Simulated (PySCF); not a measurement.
# How methods differ on the excitation energy of Ac⁺

Ac⁺ [Rn] 7s2 (1S) → Ac⁺ [Rn] 6d1 7s1 (3D), as a difference of total energies. Calculation: PySCF 2.14, in cc-pVDZ-X2C; the spin-free X2C one-electron Hamiltonian (Gaussian nucleus). Correlated levels: valence: [Xe] 4f14 5d10 frozen. The calculations carry no spin-orbit coupling.

| method | excitation energy (cm⁻¹) | error (cm⁻¹) |
| --- | --- | --- |
| UHF | 2332.6 | -3837 |
| MP2 (valence) | 6984.7 | +815 |
| SCS-MP2 (valence) | 7613.8 | +1445 |
| CCSD (valence) | 6455.5 | +286 |
| CCSD(T) (valence) | 6995.3 | +826 |

Reference: 6169.3 cm⁻¹ (measured; NIST levels, between the centres of gravity of the two terms).

Errors of the correlated levels include the incompleteness of this basis and the frozen core.
